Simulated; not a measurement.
Isolated molecules relaxed with PBE0-D4/def2-TZVP; ΔE leaves out vibrations. CBS: MP2 limit from def2 TZ/QZ plus the TZ coupled-cluster correction, frozen cores. Functionals use def2-TZVPP. B3LYP here is the variant with VWN-RPA as its local correlation; programs differ in this. def2 core potentials past Kr. For I, Sb outer-core shells are correlated without core-valence functions, which leaves a few kJ/mol of doubt a bond. Each species was taken in one conformer, which may not be the lowest.

`C[SiH]([SiH3])[SbH2]` + `CCCI` → `C[SiH]([SiH3])I` + `CC[CH2][SbH2]`  (formal exchange of groups at the Si–Sb bond)

(1) Is it downhill or uphill in electronic energy at CCSD(T)/CBS, and by how much? (Best estimate.)

(2) What do these levels give: B3LYP-D4, ωB97X-V, ωB97M-V, B2PLYP, PBE, B3LYP, MP2/def2-TZVPP, CCSD/def2-TZVPP, CCSD(T)/def2-TZVPP, MP2/def2-QZVPP, HF/CBS(def2), CCSD/CBS(def2)? (An estimate is asked.)

Largest T1 diagnostic among the species: 0.013.

Answers

(1) Computed: Downhill: ΔE = -0.66 eV.

(2) The calculation gave: B3LYP-D4 -0.62, ωB97X-V -0.68, ωB97M-V -0.69, B2PLYP -0.67, PBE -0.58, B3LYP -0.64, MP2/def2-TZVPP -0.70, CCSD/def2-TZVPP -0.68, CCSD(T)/def2-TZVPP -0.65, MP2/def2-QZVPP -0.70, HF/CBS(def2) -0.78, CCSD/CBS(def2) -0.68 eV.

From PBE to PBE0 (25 % exact exchange), in def2-TZVPP and without D4, ΔE moves by −0.05 eV. In def2-TZVPP, CCSD(T) changes the Hartree–Fock value by +0.12 eV (the triples alone add +0.02 eV) and MP2 changes it by +0.07 eV.

Wall times of runs on species here (11 to 13 atoms): PBE0-D4/def2-TZVPP single point (4 runs), 2.6 to 8 s each; wB97M-V/def2-TZVPP single point (4 runs), 10 to 31 s each; MP2/def2-QZVPP single point (4 runs), 19 to 54 s each; PBE0-D4/def2-TZVP vibrational analysis, 5.2 min. They ran on 4 threads of various Arm Neoverse and Intel Xeon processors (where recorded). Some hosts were shared, so the times are rough. The program was a development build.
